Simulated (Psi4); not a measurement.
Someone meant to run SVWN/pcseg-1 (Psi4) on CH₅S (SMILES C[SH2+]), charge +1, singlet, at a GFN2-xTB geometry.

Psi4 was given this input:
```
memory 2 GB

molecule {
1 3
C 
S  1 1.822752
H  1 1.087857 2 107.789678
H  1 1.087857 3 108.837420 2 -116.646874
H  1 1.085368 3 110.456985 4 -121.426296
H  2 1.355131 1 97.919541 5 -47.082523
H  2 1.355131 6 92.996043 1 -98.428800
}

set basis pcseg-1
set reference uks

energy('svwn')
print_variables()
```

The log (banner, timings and long lists left out):

```
   => Loading Basis Set <=

    Name: PCSEG-1
    Role: ORBITAL
    Keyword: BASIS

         ---------------------------------------------------------
                                   SCF
               by Justin Turney, Rob Parrish, Andy Simmonett
                          and Daniel G. A. Smith
                              UKS Reference
         ---------------------------------------------------------

  ==> Geometry <==

    Molecular point group: c1
    Full point group: C1

    Geometry (in Angstrom), charge = 1, multiplicity = 3:

       Center              X                  Y                   Z               Mass
    ------------   -----------------  -----------------  -----------------  -----------------
         C            0.030930007762     0.018832422535    -1.249884405204    12.000000000000
         S            0.030930007762     0.018832422535     0.572867594796    31.972071174400
         H            0.030930007762     1.054672940869    -1.582250578311     1.007825032230
         H            0.951164664520    -0.456702815152    -1.582250568747     1.007825032230
         H           -0.832153781314    -0.506675304397    -1.646055703250     1.007825032230
         H           -1.260906217469     0.383081508986     0.759580736710     1.007825032230
         H           -0.238531321449    -1.296047352156     0.759580736624     1.007825032230

  Running in c1 symmetry.

  Rotational constants: A =      2.51628  B =      0.40707  C =      0.40364 [cm^-1]
  Rotational constants: A =  75436.21361  B =  12203.57361  C =  12100.97011 [MHz]
  Nuclear repulsion =   64.581183715389201

  Charge       = 1
  Multiplicity = 3
  Electrons    = 26
  Nalpha       = 14
  Nbeta        = 12

  ==> Algorithm <==

  SCF Algorithm Type is DF.
  DIIS enabled.
  MOM disabled.
  Fractional occupation disabled.
  Guess Type is SAD.
  Energy threshold   = 1.00e-06
  Density threshold  = 1.00e-06
  Integral threshold = 1.00e-12

  ==> Primary Basis <==

  Basis Set: PCSEG-1
    Blend: PCSEG-1
    Number of shells: 29
    Number of basis functions: 57
    Number of Cartesian functions: 59
    Spherical Harmonics?: true
    Max angular momentum: 2

  ==> DFT Potential <==

   => LibXC <=

    Version 7.1.2
    S. Lehtola, C. Steigemann, M. J. T. Oliveira, and M. A. L. Marques,  SoftwareX 7, 1–5 (2018) (10.1016/j.softx.2017.11.002)

   => Composite Functional: SVWN <=

    Slater exchange
    Vosko, Wilk & Nusair (VWN5_RPA)
[...]
      Ntotal   =   26.0000132945 ; deviation = 1.329e-05

   @Spin Contamination Metric:   1.633606407E-03
   @S^2 Expected:                2.000000000E+00
   @S^2 Observed:                2.001633606E+00
   @S   Expected:                1.000000000E+00
   @S   Observed:                1.000000000E+00

    Orbital Energies [Eh]
    ---------------------

    Alpha Occupied:

[...]
    Alpha Virtual:

[...]
      57A      2.873937

    Beta Occupied:

[...]
    Beta Virtual:

[...]
    Final Occupation by Irrep:
              A
    DOCC [    12 ]
    SOCC [     2 ]
    NA   [    14 ]
    NB   [    12 ]

  @DF-UKS Final Energy:  -437.44206542387269

   => Energetics <=

    Nuclear Repulsion Energy =             64.5811837153892014
    One-Electron Energy =                -723.7322312218814204
    Two-Electron Energy =                 253.0611711952615792
    DFT Exchange-Correlation Energy =     -31.3521891126420584
    Empirical Dispersion Energy =           0.0000000000000000
    VV10 Nonlocal Energy =                  0.0000000000000000
    Total Energy =                       -437.4420654238726911

  UHF NO Occupations:
  HONO-2 :   12  A 1.9996892
  HONO-1 :   13  A 1.0000000
  HONO-0 :   14  A 1.0000000
  LUNO+0 :   15  A 0.0003108
  LUNO+1 :   16  A 0.0001983
  LUNO+2 :   17  A 0.0001285
  LUNO+3 :   18  A 0.0000944

Computation Completed

Properties will be evaluated at   0.000000,   0.000000,   0.000000 [a0]

Properties computed using the SCF density matrix

 Multipole Moments:

 ------------------------------------------------------------------------------------
     Multipole            Electronic (a.u.)      Nuclear  (a.u.)        Total (a.u.)
 ------------------------------------------------------------------------------------

 L = 1.  Multiply by 2.5417464519 to convert [e a0] to [Debye]
 Dipole X            :          0.8173090           -1.2642957           -0.4469867
 Dipole Y            :          0.4976361           -0.7697945           -0.2721585
 Dipole Z            :          2.8162408           -3.0704654           -0.2542245
 Magnitude           :                                                    0.5818054

 ------------------------------------------------------------------------------------

  Variable Map:
  ----------------------------------------------------------------------------
[...]
  Array Variable Map:
  ----------------------------------------------------------------------------
[...]
[...]
```

### Question
What went wrong, and how is it mended?

### Answer
The multiplicity was typed as 3. The run ends without an error, but with the wrong result: -437.44207 Eh against -437.71379 Eh for the correct input (170.5 kcal/mol). Mend: 1 1.
```diff
 molecule {
-1 3
+1 1
 C 
 set basis pcseg-1
-set reference uks
```
